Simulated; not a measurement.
Values are calculated unless marked as measured or tabulated.
Problem. No LXV, 38 electrons, occupied as [Kr] 4d2. Level of theory: scalar-relativistic Kohn-Sham, LDA (Slater exchange, VWN5 correlation), spin-polarised, spherical densities, finite nucleus; open shells are filled with parallel spins first (spin-orbit coupling, left out, can overturn this in heavy ions); Fermi nuclear charge, rms radius 5.9 fm (estimated from 0.836 A^(1/3) + 0.57 fm) (a radial shooting solver on a logarithmic mesh with Libxc functionals). Some entries of the table are withheld. Estimate them.

| orbital | occ. | eigenvalue (eV) | <r^2> (bohr^2) | <1/r> (bohr^-1) |
|---|---|---|---|---|
| 1s up | 1 | -153740.1 | 0.0001929 | 149.7 |
| 1s down | 1 | -153739.9 | 0.0001929 | 149.7 |
| 2s up | 1 | -33090.30 | 0.002836 | 35.39 |
| 2s down | 1 | -33086.79 | 0.002836 | 35.39 |
| 2p up | 3 | -27149.60 | 0.002700 | 27.65 |
| 2p down | 3 | -27146.39 | 0.002700 | 27.65 |
| 3s up | 1 | -11358.53 | 0.01783 | 13.06 |
| 3s down | 1 | -11356.02 | 0.01783 | 13.06 |
| 3p up | 3 | -9728.833 | 0.01981 | 10.93 |
| 3p down | 3 | -9726.091 | 0.01980 | 10.94 |
| 3d up | 5 | -8576.186 | 0.01647 | 10.00 |
| 3d down | 5 | -8572.761 | 0.01646 | 10.00 |
| 4s up | 1 | -5377.704 | 0.07024 | 6.261 |
| 4s down | 1 | -5368.825 | 0.07025 | 6.261 |
| 4p up | 3 | -4780.433 | 0.07995 | 5.469 |
| 4p down | 3 | -4771.676 | 0.07999 | 5.468 |
| 4d up | 2 | -4322.170 | 0.07939 | (1) |
| 4d down | 0 | -4313.365 | 0.07943 | (2) |

Solution. 
(1) 4d up <1/r> (bohr^-1): 5.057
(2) 4d down <1/r> (bohr^-1): 5.056

The run behind this needed 0.18 s on one thread (processor not recorded).
